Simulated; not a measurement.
PBE against PBE0 for Ti(OH)4 (SMILES [OH][Ti]([OH])([OH])[OH]), multiplicity 1. Each level is taken at its own relaxed geometries (where no basis is named, def2-TZVP; DFT functionals carry a dispersion term only where D3 is named).

The structure compared is the lowest at PBE0 among those that both levels reach and that pass the checks made (modes over 15 cm⁻¹, clear bonding, no singlet with degenerate open orbitals and, where defined, T1 under 0.022 for singlets or 0.03 for open shells and <S²> within 0.1 of the pure value). Its geometry at PBE0:

```xyz
9

Ti     0.0645    -0.1061    -0.0786
O      1.5120    -0.5423    -1.0651
H      2.3474    -0.0843    -1.1635
O      0.5213     0.0696     1.6550
H      0.3809     0.8103     2.2461
O     -0.6035     1.4789    -0.6123
H     -1.4232     1.7040    -1.0530
O     -1.1633    -1.4032    -0.2881
H     -1.6363    -1.9272     0.3594
```
Charge 0, spin multiplicity 1.

```tsv
quantity	PBE	PBE0	PBE − PBE0
mean O–H bond (Å)	0.970	0.958	+0.012
mean O–Ti bond (Å)	1.823	1.801	+0.022
highest mode (cm⁻¹)	3773	3940	-166
harmonic zero-point energy (kcal/mol)	30.85	32.00	-1.15
```

The ab initio and DFT runs are restricted. Only some starts were tried; other isomers or loose complexes may lie lower. Modes are matched by rank, not by symmetry. 

PBE0 is itself an approximate functional, so these are differences between two approximations. Differences are taken before rounding.
Like structures have the same bonds, angles within 12° and torsions within 30°; open shells and d-metal species must also agree within 0.045 Å and 12 % in the top mode, and such a diatomic may not be both longer by over 0.015 Å and stiffer by over 3 % at one level, to screen out the grossest mismatches of electronic state.
Bonds are judged by distance (1.2 times the sum of covalent radii, 1.32 for bridging hydrogen, 1.5 where pieces are held stiffly; atoms across a flat four-ring of two O, N, S or halogen bridges, and doubly bridged s-block atoms, are not joined).
